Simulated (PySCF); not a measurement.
C5H10NOPSi.
SMILES with atom numbers: `[CH3:1][N:2]([CH3:3])[c:4]1[o:5][cH:6][c:7]([SiH3:8])[p:9]1` (hydrogens: H10, H11, H12 on C1; H13, H14, H15 on C3; H16 on C6; H17, H18, H19 on Si8)

Computed with PySCF at PBE0/pcSseg-1, non-relativistic, on one gas-phase PBE0-D3(BJ)/def2-SVP geometry that isn't relaxed in the solvent. The solvent is an IEF-PCM continuum (Bondi radii, 1.10 Å for H, scaled by 1.2). The model holds no explicit solvent molecules, cavitation or dispersion.

```csv
run,E − E(gas) (kJ/mol),HOMO (eV),HOMO–LUMO gap (eV),dipole (D)
gas,0.00,-5.49,5.48,3.58
P,-18.86,-5.59,5.46,4.82
Q,-7.55,-5.50,5.47,4.07
```

Task: The runs were made in acetone and cyclohexane. Which run belongs to which solvent?

Result: P = acetone, Q = cyclohexane. The dielectric constants are 2.017 (cyclohexane), 20.49 (acetone), and the energy falls further as ε rises. In this model the ground state sees the solvent through ε alone.

Task: How constant is the ratio of the lowering to (ε − 1)/(2ε + 1)?

Result: 
| solvent | (ε − 1)/(2ε + 1) | E − E(gas) (kJ/mol) | ratio (kJ/mol) | polarisation term (kJ/mol) |
| --- | --- | --- | --- | --- |
| cyclohexane | 0.202 | -7.55 | -37.4 | -8.20 |
| acetone | 0.464 | -18.86 | -40.6 | -23.28 |

The ratio changes by +8.6 % in size from cyclohexane to acetone. The polarisation term is half the interaction of the solute with the induced surface charges.

The values belong to the conformer `[CH3:1][N:2]([CH3:3])[c:4]1[o:5][cH:6][c:7]([SiH3:8])[p:9]1`: C1–N2–C4–O5 18°.

Timing: 3 timed runs behind this (PBE0/pcSseg-1 NMR shielding; inputs of 19 atoms) took 41 to 45 s of wall time each, on one thread of Intel Xeon Platinum 8488C. The hosts were shared with other jobs.
